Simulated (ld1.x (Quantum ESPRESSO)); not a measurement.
# Logarithmic derivatives: Th, ultrasoft

ld1.x (Quantum ESPRESSO) 7.5 input, shortened:

```
&input
   title='Th', zed=90., rel=1, dft='PBESOL', iswitch=3,
   config='[Rn] 5f0 6d1 7s0 7p0'
 /
 &inputp
   pseudotype=3, tm=.true., lloc=-1, rcloc=3.60,
   nlcc=.true., new_core_ps=.true.
 /
8
6S  1  0   2.00   0.00  1.95  2.70  0.0
7S  2  0   0.00   0.00  1.95  2.70  0.0
6P  2  1   6.00   0.00  2.50  3.20  0.0
7P  3  1   0.00   0.00  2.50  3.20  0.0
6D  3  2   1.00   0.00  2.75  3.75  0.0
6D  3  2   0.00  -1.00  2.75  3.75  0.0
5F  4  3   0.00   0.00  1.55  1.95  0.0
5F  4  3   0.00   2.55  1.55  1.95  0.0
 &test
   configts(1)='5f0 6s2 6p6 6d1 7s0 7p0'
 /
```

The phase is arctan(r·u′/u) with u = r·R(r), unwrapped; energies in Ry, scanned from -7 to 5 Ry. A pole is an energy at which the radial function vanishes at the test radius. The pseudo phase is shifted by a multiple of π to meet the all-electron one at the reference energy, and phase errors are pseudo minus all-electron; the curves can meet again beyond the range given. Levels narrower than the energy grid can be missing from the lists of poles. n/a: not evaluated, since a narrow level or a reset projector energy made the automatic matching unsafe.

| channel | radius (bohr) | reference energy (Ry) | poles, all-electron | poles, pseudo | unbroken range about the reference energy with phases within 0.05 rad | phase error 1 Ry above the reference energy (rad) |
| --- | --- | --- | --- | --- | --- | --- |
| s | 4.03 | -1.60 | -0.97, 3.11 | -0.50, 3.20 | n/a | n/a |
| p | 4.03 | -1.18 | -3.31, 0.01, 4.43 | -3.30, -1.47, 1.04 | not even at the reference energy | +0.215 |
| d | 4.03 | -1.68 | -1.49, 1.61 | -1.49, 1.81 | below 2.5 | -0.001 |
| f | 4.03 | -1.91 | -1.89, 0.50, 4.04 | -1.89, 1.17, 4.64 | below -1.1 | +0.119 |

A Bessel basis up to 400 Ry misses an occupied level by 0.57 Ry, so cutoffs and ghosts were not judged.

Phases in the p channel:

```tsv
E (Ry)	all-electron	pseudo
-7.00	1.463	4.605
-6.48	1.458	4.599
-5.96	1.451	4.593
-5.44	1.442	4.584
-4.92	1.432	4.574
-4.40	1.418	4.560
-3.88	1.395	4.539
-3.36	0.863	4.022
-2.84	-1.773	1.375
-2.32	-1.842	1.318
-1.80	-1.999	1.205
-1.28	-2.930	-2.119
-0.76	-4.434	-3.555
-0.24	-4.661	-4.427
0.28	-4.756	-4.608
0.80	-4.837	-4.687
1.32	-4.969	-4.738
1.84	-5.539	-4.783
2.36	-7.393	-4.835
2.88	-7.684	-4.917
3.40	-7.773	-5.122
3.92	-7.821	-6.281
4.44	-7.855	-7.458
4.96	-7.885	-7.662
```

The run behind this took 2.6 s of wall time on one thread (processor not recorded).
